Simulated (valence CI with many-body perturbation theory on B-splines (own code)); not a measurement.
# Bh3+: E2, M1 decay

Level of theory: valence CI with perturbative core correlation (CI+MBPT): four valence electrons over a frozen Dirac-Fock core [Rn] 5f14, radial functions for each j: 9 s, 9 p, 10 d, 8 f, 5 g, 3 h, 1 i, with the one-electron correlation potential Σ1, the two-electron term Σ2, the three-electron term Σ3, Breit, model QED; selected CI, second order for the rest, scaled by the run's own slope (own B-spline code, finite nucleus).

No measured spectrum was set against this ion. As an estimate, terms of the open shell hold to 2 to 4 % of their energy, and close levels can change places; different configurations can be misplaced against each other by 1,000 to 8,000 cm⁻¹. Core correlation moves these levels by up to 16000 cm⁻¹, and in measured spectra 5 to 20 % of such shifts remained as error; rates that hang on mixing are uncertain with them. Among the levels kept, up to 290 cm⁻¹ of a level comes from second order outside the variational space, and about a tenth of that is noise between levels of different J, which matters for small intervals.

Lines 51 to 100 of 117 in falling wavelength, among levels below 65275 cm⁻¹, chosen from the decays that carry over 1 % of a level's rate. Wavelengths and rates use the calculated energies, so an error of 2000 cm⁻¹ moves a line at 900.0 nm by 18 % and its rate by three times that or more. Electric multipoles are in the length gauge, E1 and E2 with the static RPA response of the core. S is in atomic units (e²a₀⁴ for E2 and M2, e²a₀⁶ for E3), for M1 in squared Bohr magnetons. Weak lines are less certain than strong ones. Lines between different terms over intervals too small for the method are left out, as are lines whose strength nearly cancels.

Levels are named by their leading jj configuration (3d3/2^4 stands for four electrons in 3d with j = 3/2), which in mixed levels can hold well under half, so a name can repeat and another be missing. Letters in brackets count levels of one name in rising energy.

```
λ vac (nm)                       Upper                       Lower  Type   A (s⁻¹)  S (a.u.)
     900.0  (6d3/2 6d5/2^2 7s) J=3 [a]   (6d3/2^2 6d5/2^2) J=3 [a]    M1  8.04e+00  1.52e+00
     860.5   (6d3/2^2 6d5/2^2) J=3 [a]         (6d3/2^3 6d5/2) J=2    M1  1.04e+01  1.72e+00
     853.0            (6d3/2^3 7s) J=2               (6d3/2^4) J=0    E2  5.88e-02  1.18e+01
     834.0  (6d3/2^2 6d5/2 7s) J=4 [b]  (6d3/2^2 6d5/2 7s) J=3 [a]    M1  2.88e+00  5.57e-01
     828.4  (6d3/2^2 6d5/2 7s) J=1 [a]            (6d3/2^3 7s) J=2    M1  9.67e-01  6.11e-02
     824.2   (6d3/2^2 6d5/2^2) J=3 [b]  (6d3/2^2 6d5/2 7s) J=2 [a]    M1  3.47e+00  5.04e-01
     805.6   (6d3/2^2 6d5/2^2) J=0 [a]         (6d3/2^3 6d5/2) J=1    M1  4.22e+01  8.17e-01
     797.2   (6d3/2^2 6d5/2^2) J=2 [b]  (6d3/2^2 6d5/2 7s) J=3 [a]    M1  1.73e+00  1.62e-01
     791.9  (6d3/2 6d5/2^2 7s) J=4 [a]  (6d3/2^2 6d5/2 7s) J=4 [a]    M1  9.68e+00  1.60e+00
     775.9   (6d3/2^2 6d5/2^2) J=2 [a]            (6d3/2^3 7s) J=2    M1  9.47e+00  8.20e-01
     765.4  (6d3/2^2 6d5/2 7s) J=3 [b]   (6d3/2^2 6d5/2^2) J=2 [a]    M1  2.08e+00  2.42e-01
     762.9  (6d3/2^2 6d5/2 7s) J=1 [a]         (6d3/2^3 6d5/2) J=1    M1  2.80e+00  1.38e-01
     752.0  (6d3/2 6d5/2^2 7s) J=3 [a]  (6d3/2^2 6d5/2 7s) J=4 [a]    M1  2.09e+00  2.30e-01
     739.3  (6d3/2^2 6d5/2 7s) J=4 [b]         (6d3/2^3 6d5/2) J=3    M1  1.86e+00  2.50e-01
     738.8  (6d3/2^2 6d5/2 7s) J=2 [b]  (6d3/2^2 6d5/2 7s) J=1 [a]    M1  3.15e+00  2.36e-01
     736.4  (6d3/2^2 6d5/2 7s) J=4 [b]         (6d3/2^3 6d5/2) J=4    M1  8.09e+00  1.08e+00
     734.4   (6d3/2^2 6d5/2^2) J=3 [b]  (6d3/2^2 6d5/2 7s) J=3 [a]    M1  4.91e-01  5.05e-02
     730.5  (6d3/2^2 6d5/2 7s) J=2 [a]            (6d3/2^3 7s) J=1    M1  2.72e+01  1.97e+00
     718.2   (6d3/2^2 6d5/2^2) J=2 [a]         (6d3/2^3 6d5/2) J=1    M1  1.42e+01  9.76e-01
     711.3  (6d3/2^2 6d5/2 7s) J=1 [b]         (6d3/2^3 6d5/2) J=2    M1  9.22e+00  3.69e-01
     710.2   (6d3/2^2 6d5/2^2) J=2 [b]         (6d3/2^3 6d5/2) J=3    M1  8.82e-01  5.86e-02
     695.0  (6d3/2 6d5/2^2 7s) J=3 [a]   (6d3/2^2 6d5/2^2) J=2 [a]    M1  3.45e+01  3.00e+00
     687.6       (6d3/2^2 6d5/2^2) J=5         (6d3/2^3 6d5/2) J=4    M1  1.78e+01  2.37e+00
     683.4   (6d3/2^2 6d5/2^2) J=0 [a]            (6d3/2^3 7s) J=1    M1  9.01e+00  1.07e-01
     660.0   (6d3/2^2 6d5/2^2) J=3 [b]         (6d3/2^3 6d5/2) J=3    M1  2.25e+00  1.68e-01
     659.0  (6d3/2^2 6d5/2 7s) J=2 [b]  (6d3/2^2 6d5/2 7s) J=2 [a]    M1  2.28e+00  1.21e-01
     657.7   (6d3/2^2 6d5/2^2) J=3 [b]         (6d3/2^3 6d5/2) J=4    M1  6.25e+00  4.62e-01
     657.7   (6d3/2^2 6d5/2^2) J=3 [b]         (6d3/2^3 6d5/2) J=4    E2  3.96e-01  3.05e+01
     652.4  (6d3/2^2 6d5/2 7s) J=1 [a]            (6d3/2^3 7s) J=1    M1  1.18e+01  3.65e-01
     644.3  (6d3/2^2 6d5/2 7s) J=3 [b]  (6d3/2^2 6d5/2 7s) J=2 [a]    M1  7.40e+00  5.14e-01
     619.4   (6d3/2^2 6d5/2^2) J=2 [a]            (6d3/2^3 7s) J=1    M1  1.16e+01  5.10e-01
     618.6   (6d3/2^2 6d5/2^2) J=3 [a]            (6d3/2^3 7s) J=2    M1  4.97e-01  3.06e-02
     611.5  (6d3/2 6d5/2^2 7s) J=1 [a]   (6d3/2^2 6d5/2^2) J=0 [a]    M1  2.30e+01  5.86e-01
     610.7          (6d3/2^2 7s^2) J=2            (6d3/2^3 7s) J=2    M1  1.41e+01  5.96e-01
     610.7          (6d3/2^2 7s^2) J=2            (6d3/2^3 7s) J=2    E2  4.52e-01  1.72e+01
     588.1  (6d3/2^2 6d5/2 7s) J=3 [b]  (6d3/2^2 6d5/2 7s) J=3 [a]    E2  2.41e-01  1.06e+01
     585.8       (6d3/2^2 6d5/2^2) J=6         (6d3/2^3 6d5/2) J=4    E2  1.73e-02  1.38e+00
     574.4          (6d3/2^2 7s^2) J=2         (6d3/2^3 6d5/2) J=1    M1  2.37e+00  8.34e-02
     566.4  (6d3/2 6d5/2^2 7s) J=4 [a]  (6d3/2^2 6d5/2 7s) J=3 [a]    M1  3.60e+01  2.18e+00
     554.9   (6d3/2^2 6d5/2^2) J=3 [b]         (6d3/2^3 6d5/2) J=2    M1  1.53e+01  6.79e-01
     549.7  (6d3/2^2 6d5/2 7s) J=2 [b]         (6d3/2^3 6d5/2) J=3    M1  9.94e+00  3.06e-01
     548.1  (6d3/2^2 6d5/2 7s) J=2 [b]         (6d3/2^3 6d5/2) J=4    E2  1.08e+00  2.38e+01
     545.7  (6d3/2 6d5/2^2 7s) J=3 [a]  (6d3/2^2 6d5/2 7s) J=3 [a]    M1  7.52e+00  3.17e-01
     539.4  (6d3/2^2 6d5/2 7s) J=3 [b]         (6d3/2^3 6d5/2) J=3    M1  6.27e-01  2.55e-02
     537.8  (6d3/2^2 6d5/2 7s) J=3 [b]         (6d3/2^3 6d5/2) J=4    M1  9.25e-01  3.73e-02
     537.6  (6d3/2^2 6d5/2 7s) J=1 [b]            (6d3/2^3 7s) J=2    M1  1.79e+01  3.10e-01
     509.4          (6d3/2^2 7s^2) J=2            (6d3/2^3 7s) J=1    M1  1.65e+00  4.05e-02
     509.2  (6d3/2^2 6d5/2 7s) J=1 [b]         (6d3/2^3 6d5/2) J=1    M1  1.40e+00  2.06e-02
     509.2  (6d3/2^2 6d5/2 7s) J=1 [b]         (6d3/2^3 6d5/2) J=1    E2  4.11e-01  3.77e+00
     502.1  (6d3/2 6d5/2^2 7s) J=3 [a]         (6d3/2^3 6d5/2) J=4    M1  1.51e+00  4.95e-02
```

Timing: the run behind this needed 6.6 min of wall time on one thread of Intel Xeon at 2.3 GHz. The host was shared, so the time is rough.
